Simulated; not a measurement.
Results of a calculation; reference values are marked as such.
Task: Mean orbital radii <r> (bohr) of neutral francium, [Rn] 7s1, of relativity; Dirac values are averaged over j with weights 2j + 1. Spin-unpolarised spherical Kohn-Sham, PBE, point nucleus unless stated (finite: rms radius 5.6951 fm), a radial shooting solver on a logarithmic mesh with Libxc functionals. A level marked "c x" has the speed of light scaled by that factor.

| shell | non-rel. |
|---|---|
| 3p | 0.1733 |
| 3d | 0.1506 |
| 4s | 0.3940 |
| 4p | 0.3949 |
| 4d | 0.3944 |
| 4f | 0.3897 |
| 5s | 0.8397 |
| 5p | 0.8851 |
| 5d | 1.021 |
| 6s | 1.985 |
| 6p | 2.309 |
| 7s | 6.161 |

Give the values at the level "Dirac, c x 3".

Result: 
shell  Dirac, c x 3  change of magnitude (%)
3p           0.1722                    -0.68
3d           0.1503                    -0.18
4s           0.3895                    -1.14
4p           0.3926                    -0.58
4d           0.3940                    -0.10
4f           0.3904                    +0.19
5s           0.8307                    -1.07
5p           0.8808                    -0.48
5d            1.023                    +0.12
6s            1.963                    -1.08
6p            2.303                    -0.27
7s            6.103                    -0.94

Of two timed runs behind this, the shorter needed 0.17 s of wall time and the longer 0.24 s, on one thread (processor not recorded).
